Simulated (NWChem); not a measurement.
```csv
,SMILES,formula,geometry optimised at
A,FC[SiH3],CH5FSi,PBE-D3(BJ)/def2-SVP
B,[NH2][Hf]([NH2])([F])[F],HfN2H4F2,PBE0/def2-SVP
C,[F][MoH3]([F])[F],MoH3F3,PBE0/def2-SVP
D,C(#C)C=C(Cl)Cl,C4H2Cl2,PBE0/def2-SVP
```

**Question.** Rank by dipole moment, lowest first, as NWChem gives it at LC-BLYP (range parameter 0.33 per bohr)/def2-SVP; def2 core potentials past Kr. Flexible species stand in one conformer each, which need not be the lowest.

**Answer.** C (0.40 D), D (0.68 D), A (1.58 D), B (2.66 D)
